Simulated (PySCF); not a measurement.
Core binding energy against partial charge

Methyl ethanesulfonate, C3H8O3S.
Z-matrix (Å and degrees, PBE0-D3(BJ)/def2-SVP geometry), rows numbered from 1:
```
C 
C   1  1.5128
S   2  1.7859  1  112.56
O   3  1.4522  2  108.60  1   178.35
O   3  1.4452  2  108.77  1   -46.80
O   3  1.6285  2  101.85  1    64.05
C   6  1.4196  3  117.80  2    89.14
H   1  1.0992  2  110.91  3   -61.58
H   1  1.0985  2  110.39  3    58.28
H   1  1.0994  2  110.07  3   178.35
H   2  1.1014  1  112.87  3  -116.46
H   2  1.1005  1  113.79  3   120.79
H   7  1.0972  6  105.93  3   170.17
H   7  1.0988  6  110.96  3    50.80
H   7  1.1031  6  111.53  3   -71.33
```

Binding energies: PySCF 2.14.0, delta-SCF UKS SCAN, pcX-2 on the ionised atom, pcseg-1 elsewhere, spin-free X2C. Charges: PBE0/pcSseg-1 ground-state density, for the ionised atom.

| atom | environment | C 1s (eV) | Mulliken (e) | IAO (e) | Hirshfeld (e) | ESP (e) |
| --- | --- | --- | --- | --- | --- | --- |
| C1 | methyl carbon | 291.37 | -0.292 | -0.420 | -0.115 | -0.224 |
| C2 | sp3 carbon bound to sulfur | 291.91 | -0.395 | -0.457 | -0.071 | -0.116 |
| C7 | methoxy carbon | 292.94 | -0.051 | -0.210 | -0.037 | -0.151 |

How well does each charge scheme correlate with the binding energies over these sites?

Hirshfeld: r = 0.97, slope 19.9 eV per e; IAO: r = 0.89, slope 5.3 eV per e; Mulliken: r = 0.80, slope 3.6 eV per e; ESP: r = 0.52, slope 7.5 eV per e. Hirshfeld charges have the highest r, on only 3 points.

The point-charge model writes a binding energy as kq + V + constant, with V the potential of the other atoms' charges at the site. What does it give with the Hirshfeld charges?

V = Σ 14.40 eV Å × q/r over all other atoms: +2.06 eV at C1, +2.23 eV at C2, +1.12 eV at C7. Fitting binding energy − V to q gives k = 31.2 eV per e and leaves an rms residual of 0.49 eV, against 0.16 eV for the fit on q alone. The model has no term for differences in relaxation between sites.

Isolated species at its PBE0-D3(BJ)/def2-SVP geometry (one conformer only).

Run times: of two timed runs behind this (inputs of 15 atoms), the shorter took 17 s of wall time and the longer 70 s, on one thread (processor not recorded). Among them: PBE0/pcSseg-1 NMR shielding, 17 s.
